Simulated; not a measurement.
**Question.** Name a neutral molecule of C, F and H with HOMO–LUMO gap (PBE0/def2-TZVPP) between 7.50 and 7.80 eV and LUMO energy (PBE0/def2-TZVPP) between -0.25 and 0.05 eV (PBE0-D4/def2-TZVP geometry).

**Answer.** `FC1C=CC1` (7.60 eV, -0.16 eV); `FC1C=CCC1` (7.56 eV, -0.02 eV); `F/C=C\CF` (7.75 eV, -0.13 eV); `FC1=CCC1F` (7.58 eV, -0.07 eV); `C/C=C/C(F)F` (7.67 eV, -0.17 eV); `FCC(F)=C(F)F` (7.63 eV, -0.14 eV). Other molecules can fit too; these were computed, each in one conformer that needn't be the lowest.

Wall times of runs on species here: PBE0-D4/def2-TZVP vibrational analysis (6 runs), 2 to 7.9 min each. They ran on 2 to 4 threads of various AMD EPYC and Arm Neoverse processors (where recorded). Some shared hosts; development build.
